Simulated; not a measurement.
A set of 12 reactions (substitution), with CCSD(T)/CBS values in kJ/mol:

```csv
reaction,ΔE
`CC1SB1F` + `N=C(F)F` → `CN=C(F)F` + `FB1CS1`,34.5
`O[B-]1(Cl)OC=CC=[O+]1` + `[CH3][Al]([CH3])[OH]` → `[CH3][Al-]1([CH3])[O]C=CC=[O+]1` + `OB(O)Cl`,-117.9
`O[B-]1(Cl)OC=CC=[O+]1` + `[SiH3][TeH]` → `O=C[Te][SiH3]` + `C=COB(O)Cl`,51.3
`C[C@H]1[AlH][Si@@H]1C` + `N=C[SeH]` → `C/N=C/[SeH]` + `C[SiH]1[CH2][AlH]1`,4.5
`FCC(F)(CF)CF` + `OC[SeH]` → `OC[Se]CF` + `FCC(F)CF`,9.9
`OCCN[SiH3]` + `N=CS` → `N=CSCO` + `CN[SiH3]`,7.1
`NCO[SiH3]` + CH₃OH → `COCN` + `O[SiH3]`,-12.7
`C[O][Ge]([OH])([SiH3])[Cl]` + `NBS` → `CNBS` + `[OH][Ge]([OH])([SiH3])[Cl]`,-23.6
`C=[CH][SnH2][Br]` + `[CH3][Zn][NH2]` → `C=C[NH][Zn][CH3]` + `[Br][SnH3]`,27.0
`FCF` + `OB[SiH3]` → `FCOB[SiH3]` + H–F,1.0
`CC(C)C` + `CN[SiH2]N` → `CN[SiH2]NC` + `CCC`,47.0
`C=C(Cl)OCC` + `[SiH3][TeH]` → `CC[Te][SiH3]` + `C=C(O)Cl`,-36.3
```

Calculated with an electronic-structure code (gas phase, PBE0-D4/def2-TZVP geometries, no zero-point term in ΔE). CBS: MP2 limit from def2 TZ/QZ plus the TZ coupled-cluster correction, frozen cores. This one scheme is used for every species. DFT in def2-TZVPP. B3LYP here is the variant with VWN-RPA as its local correlation; programs differ in this. Elements past krypton have def2 core potentials. For Br, Ge, Se, Sn, Te outer-core shells are correlated without core-valence functions, which leaves a few kJ/mol of doubt a bond. Scalar relativity is left out up to krypton. Each species was taken in one conformer, which may not be the lowest.

Q: Give the mean, mean absolute and largest difference (level minus CCSD(T)/CBS, kJ/mol) for: PBE-D4, PBE0-D4, B3LYP-D4, ωB97X-V, ωB97M-V, r2SCAN, PBE0, B3LYP, HF/def2-TZVPP, CCSD(T)/def2-TZVPP, HF/def2-QZVPP, MP2/def2-QZVPP, HF/CBS(def2), CCSD/CBS(def2). (An estimate is asked.)

A: Computed: 
```tsv
level	mean	mean absolute	largest
PBE-D4	-2.5	5.5	-21.0
PBE0-D4	-0.7	5.6	-21.3
B3LYP-D4	-2.2	6.3	-18.5
ωB97X-V	1.3	6.5	18.9
ωB97M-V	1.5	4.8	15.4
r2SCAN	-0.8	6.0	-21.4
PBE0	-1.2	6.2	-22.6
B3LYP	-2.9	8.5	-20.9
HF/def2-TZVPP	-0.2	12.1	-27.6
CCSD(T)/def2-TZVPP	0.7	2.5	-6.5
HF/def2-QZVPP	-0.6	12.0	-28.8
MP2/def2-QZVPP	-0.2	2.7	-8.1
HF/CBS(def2)	-0.7	12.0	-29.0
CCSD/CBS(def2)	0.1	1.5	-3.9
```

The largest T1 diagnostic in the set is 0.017, for `O[B-]1(Cl)OC=CC=[O+]1` (customary mark 0.02).

CCSD(T)/CBS is a level of theory with its own doubt, and the functionals carry their triple-zeta basis error, so these figures describe this set and don't rank the functionals.

Wall-clock times of runs on species here (2 to 17 atoms): PBE-D4/def2-TZVPP single point (46 runs), 0.2 to 16 s each on 2 to 8 threads, plus one NVIDIA H100 GPU for 4 of the runs; wB97X-V/def2-TZVPP single point (46 runs), 0.4 to 28 s each on 2 to 8 threads, plus one NVIDIA H100 GPU for 4 of the runs; MP2/def2-QZVPP single point (39 runs), 4.3 to 44 s each on 2 to 8 threads, plus one NVIDIA H100 GPU for 4 of the runs; PBE0-D4/def2-TZVP vibrational analysis (35 runs), 1.2 s to 5.2 min each on 2 to 8 threads, plus one NVIDIA H100 GPU for one of the runs. They ran on various AMD EPYC, Arm Neoverse and Intel Xeon processors (where recorded). Some hosts and some GPUs were shared with other jobs. The program was a development build.
